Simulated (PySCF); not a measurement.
## How methods differ on the ionisation energy of Am⁶⁵⁺

Am⁶⁵⁺ [Ar] 3d10 4s2 (1S) → Am⁶⁶⁺ [Ar] 3d10 4s1 (2S), as a difference of total energies. Computed with PySCF 2.14 in an uncontracted even-tempered set (17 s from 11 bohr⁻², ratio 2.5; 14 p from 14 bohr⁻², ratio 2.5; 7 d from 26 bohr⁻², ratio 2.5; 4 f from 63 bohr⁻², ratio 2.7; 4 g from 95 bohr⁻², ratio 2.7), with scalar relativity by spin-free X2C-1e. Correlated levels: outer shells: [Ne] frozen; virtual orbitals above 40 to 60 times the deepest correlated orbital energy dropped. The calculations carry no spin-orbit coupling.

```json
{"method": "UHF", "ionisation energy (eV)": "4951.0"}
{"method": "LDA", "ionisation energy (eV)": "4962.0"}
{"method": "PBE", "ionisation energy (eV)": "4963.9"}
{"method": "PBE0", "ionisation energy (eV)": "4960.9"}
{"method": "r2SCAN", "ionisation energy (eV)": "4955.1"}
{"method": "revPBE", "ionisation energy (eV)": "4962.6"}
{"method": "M06", "ionisation energy (eV)": "4957.8"}
{"method": "MP2 (outer shells)", "ionisation energy (eV)": "4954.0"}
{"method": "SCS-MP2 (outer shells)", "ionisation energy (eV)": "4953.9"}
```

Task: How much does correlation contribute at MP2 (outer shells)?

Result: 4954.0 − (4951.0) = 3.0 eV, measured against UHF.

Breit and QED terms and the two-electron picture change are absent.

For comparison: 4960 ± 30 eV (theoretical estimate listed by NIST; NIST Atomic Spectra Database, ionization energies).
